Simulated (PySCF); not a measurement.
Computed vibrations of Ac(OCH3)3

Ac(OCH3)3 (singlet). PySCF 2.14.0, RKS B3LYP, Ac Stuttgart RSC 1997 with ECP60, O def2-SVP, C def2-SVP, H def2-SVP; non-relativistic Hamiltonian with scalar-relativistic core potentials where named; density fitting; no spin-orbit coupling. Central differences of gradients.

```xyz
16

Ac    0.0000    0.0000    0.0000
O     2.2625    0.0023    0.0000
C     3.6532   -0.0009    0.0000
H     4.0707    0.5144   -0.8896
H     4.0707    0.5144    0.8896
H     4.0707   -1.0292    0.0000
O    -1.1332    1.9582    0.0000
C    -1.8258    3.1642    0.0000
H    -2.4808    3.2682   -0.8896
H    -2.4808    3.2682    0.8896
H    -1.1440    4.0399    0.0000
O    -1.1293   -1.9605    0.0000
C    -1.8274   -3.1633    0.0000
H    -1.5899   -3.7826   -0.8896
H    -1.5899   -3.7826    0.8896
H    -2.9267   -3.0107    0.0000
```

Run from Python with OMP_NUM_THREADS=4. Where DIIS fails, smearing, a level shift and second-order steps follow.
It took 5.2 min on 4 threads of Intel(R) Xeon(R) 6975P-C (Granite Rapids) (shared host).

Task: What are the harmonic wavenumbers and infrared intensities?

Result: Modes are labelled in C3h; negative numbers are unstable modes, those under 60 cm⁻¹ near the noise; a finer grid moves soft modes by up to 10 cm⁻¹.
```csv
cm⁻¹,km/mol,symmetry
-55,–,a''
-54,–,e''
-54,–,e''
-34,–,a''
46,0.1,e'
46,0.1,e'
122,0.0,a'
156,0.0,e''
156,0.0,e''
164,31.1,e'
164,31.1,e'
178,98.9,a''
371,159.9,e'
371,159.9,e'
381,0.0,a'
1155,692.6,e'
1155,692.6,e'
1177,0.0,a'
1179,3.1,e'
1179,3.1,e'
1179,6.0,a''
1179,0.0,e''
1179,0.0,e''
1189,0.0,a'
1468,1.7,e'
1468,1.7,e'
1468,0.0,a'
1471,0.0,e''
1471,0.0,e''
1471,1.9,a''
1475,71.5,e'
1475,71.5,e'
1480,0.0,a'
2939,291.2,e'
2939,291.2,e'
2943,0.0,a'
2998,0.0,a'
2998,113.8,e'
2998,113.8,e'
2999,0.0,e''
2999,0.0,e''
2999,222.6,a''
```

Task: Is this a minimum?

Result: Probably not: 4 unstable, though so soft as to be near the noise; the lowest moves the atoms so:
```
Ac   0.00  0.00  0.00
O    0.00  0.00  0.00
C    0.00  0.00  0.01
H    0.00 -0.29 -0.16
H    0.00  0.29 -0.16
H    0.00  0.00  0.34
O    0.00  0.00  0.00
C    0.00  0.00  0.01
H    0.25  0.15 -0.16
H   -0.25 -0.15 -0.16
H    0.00  0.00  0.34
O    0.00  0.00  0.00
C    0.00  0.00  0.01
H   -0.25  0.14 -0.16
H    0.25 -0.14 -0.16
H    0.00  0.00  0.34
```
